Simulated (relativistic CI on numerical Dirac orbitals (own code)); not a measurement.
**Sensitivity of the levels of Po4+ to α**

Calculated at this level of theory: Dirac-Coulomb-Breit CI, orbitals from a KLI potential per configuration, valence Slater integrals scaled by 0.85, P86 correlation energy added to each configuration, derivatives by finite differences, QED left out (own radial code, finite nucleus).

CI space (outside the closed core [Xe] 4f14 5d10): 6s2, 6s 6p, 6p2, 6s 6d, 6s 6f, 6d2, 5f2, 6s 7s. Levels of other configurations are missing.

With x = (α/α₀)² − 1 an excitation energy changes as ω = ω₀ + qx; K = 2q/ω₀ is the relative enhancement. Terms are leading LS components, so labels can repeat.

Lowest level 6s2 1S_0.

```tsv
Level	ω₀ (cm⁻¹)	q (cm⁻¹)
6s 6p 3P°_0	77315	21150
6s 6p 3P°_1	84220	27220
6s 6p 3P°_2	109907	66420
6s 6p 1P°_1	136804	58970
6p2 3P_0	190083	51320
6p2 1D_2	212054	87010
6p2 3P_1	213462	89800
6s 6d 3D_1	233165	68590
6s 6d 3D_2	233835	74220
6s 6d 3D_3	236728	72120
6p2 3P_2	237477	100600
6s 7s 3S_1	242013	47620
6s 7s 1S_0	247668	49250
6p2 1D_2	259875	99380
6p2 1S_0	262994	128400
6s 6f 3F°_2	339634	69080
6s 6f 3F°_3	339660	69040
6s 6f 3F°_4	339699	68980
6s 6f 1F°_3	341527	69760
```

At this charge configurations can still be misplaced by up to about 7 % of their energy. Levels and lines within the n = 5 or 6 shells can be off by up to 10 % or somewhat more, and those that change n by about 2 %, since core polarisation is missing.

(1) Which transition from the lowest level has the largest |K|?

## Answers

(1) 6s 6p 3P°_2 at 109907 cm⁻¹, K = 1.21.
